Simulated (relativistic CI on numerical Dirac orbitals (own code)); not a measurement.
Calculated at this level of theory: Dirac-Coulomb-Breit CI, separate exchange-only KLI orbitals for each configuration, QED by a radiative potential, unscaled Slater integrals (own radial code, finite nucleus).

CI space (outside the closed core [Ne]): 3s²3p⁵, 3s²3p⁴3d, 3s3p⁶, 3s3p⁵3d, 3s3p⁴3d², 3p⁶3d, 3s²3p⁴4s, 3s²3p³3d4p, 3s²3p⁴4p, 3s3p⁴3d4s, 3p⁶4s, 3s²3p⁴4d, 3s²3p⁴4f, 3p⁶4p, 3s3p⁵4s, 3s3p⁵4p, 3p⁵3d4p, 3s3p⁵4d, 3s3p⁵4f, 3s²3p⁴5s, 3s²3p³4s4p, 3s²3p⁴5p, 3s²3p⁴5d, 3s²3p⁴5f, 3s²3p⁴5g, 3s3p⁴4s², 3s²3p⁴6s, 3s3p⁵5s, 3s²3p³3d², 3s²3p²3d³, 3s3p³3d³, 3s²3p²3d²4s, 3s²3p²3d²4p, 3s²3p²3d²4d, 3p⁵3d², 3p⁴3d³, 3p⁴3d²4s, 3p⁴3d²4p, 3p⁴3d²4d, 3s²3p³3d4s, 3s3p³3d²4s, 3s²3p²3d4s², 3s²3p²3d4s4p, 3s²3p²3d4s4d, 3p⁵3d4s, 3p⁴3d4s², 3p⁴3d4s4p, 3p⁴3d4s4d, 3s²3p³4s², 3s3p³3d4s², 3s²3p²4s²4p, 3s²3p²4s²4d, 3s²3p³4p², 3s²3p²3d4p², 3s3p³3d4p², 3s²3p²4s4p², 3s²3p²4p³, 3s²3p²4p²4d. Double excitations out of closed p, d and f shells are left out; levels of such configurations are missing from the list, as are those of other unlisted configurations, and high levels can miss mixing partners. These lack a partner that the ground configuration has and come out too high: 3s²3p⁴4f, 3s3p⁵4p, 3s3p⁵4d, 3s3p⁵4f, 3s²3p⁴5s.

At this charge energies of transitions that change n are usually good to better than 1 %, and those within a shell (Δn = 0) to a few per cent.

Outline of the computed level scheme of Db LXXXIX. Lowest level of each configuration: 3s²3p⁵ ²P°3/2 at 0.00 eV; 3s²3p⁴3d ²D3/2 at 373.41 eV; 3s²3p³3d² ⁴F°3/2 at 770.43 eV; 3s²3p²3d³ ⁴F3/2 at 1194.17 eV.

Some strong electric-dipole decays among the lowest 45 levels: 3s²3p³3d² ²F°7/2 → 3s²3p⁴3d ²D5/2 (4.9e+12 s⁻¹); 3s²3p⁴3d ²D5/2 → 3s²3p⁵ ²P°3/2 (4.8e+12 s⁻¹); 3s²3p³3d² ²G°9/2 → 3s²3p⁴3d ²F7/2 (4.1e+12 s⁻¹); 3s²3p³3d² ²G°7/2 → 3s²3p⁴3d ⁴D5/2 (3.6e+12 s⁻¹); 3s²3p⁴3d ²P3/2 → 3s²3p⁵ ²P°3/2 (3.4e+12 s⁻¹); 3s²3p³3d² ²P°1/2 → 3s²3p⁴3d ²D3/2 (2.8e+12 s⁻¹); 3s²3p³3d² ⁴F°9/2 → 3s²3p⁴3d ⁴F9/2 (2.5e+12 s⁻¹); 3s²3p³3d² ²F°5/2 → 3s²3p⁴3d ²D3/2 (2.5e+12 s⁻¹).

LS names give the leading component of a level, which can be under half, so a name can repeat, a term be missing and a line seem to break the LS rules.

Run time: the calculation behind this took 14 s of wall time on one thread of Intel Xeon 6975P-C (Granite Rapids). The host was shared, so the time is rough.
